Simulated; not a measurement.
`[SiH3]C[Se][SiH3]` + `BN[SiH3]` → `BN([SiH3])[SiH3]` + `C[Se][SiH3]`  (ligand exchange at the Si–C bond)

Calculated with an electronic-structure code (gas phase, PBE0-D4/def2-TZVP geometries, no zero-point term in ΔE). CCSD(T)/CBS adds triple-zeta CCSD(T) − MP2 to the extrapolated MP2 energy (def2 sets, frozen cores). For Se outer-core shells are correlated without core-valence functions, which leaves a few kJ/mol of doubt a bond. Scalar relativity is left out up to krypton. One conformer a species, not always the lowest.

```json
{"species": "`[SiH3]C[Se][SiH3]`", "CCSD(T)/def2-TZVPP energy (Eh)": "-3021.08153"}
{"species": "`BN[SiH3]`", "CCSD(T)/def2-TZVPP energy (Eh)": "-372.16038"}
{"species": "`BN([SiH3])[SiH3]`", "CCSD(T)/def2-TZVPP energy (Eh)": "-662.43011"}
{"species": "`C[Se][SiH3]`", "CCSD(T)/def2-TZVPP energy (Eh)": "-2730.82862"}
```

(1) Work out ΔE.

Largest T1 diagnostic among the species: 0.013.

## Answers

(1) ΔE = (-662.43011) + (-2730.82862) − (-3021.08153) − (-372.16038) = -0.01682 Eh = -0.46 eV. CCSD(T)/CBS gives -0.45 eV.

In def2-TZVPP, CCSD(T) changes the Hartree–Fock value by +0.10 eV (the triples alone add +0.01 eV) and MP2 changes it by +0.08 eV. From PBE to PBE0 (25 % exact exchange), in def2-TZVPP and without D4, ΔE moves by −0.04 eV.

Wall-clock times of runs on species here (9 to 12 atoms): PBE0-D4/def2-TZVPP single point (4 runs), 1 to 7 s each; PBE0-D4/def2-TZVP vibrational analysis (3 runs), 32 s to 4 min each. They ran on 2 to 4 threads of various AMD EPYC and Arm Neoverse processors (where recorded). Some hosts were shared, so the times are rough. The program was a development build.
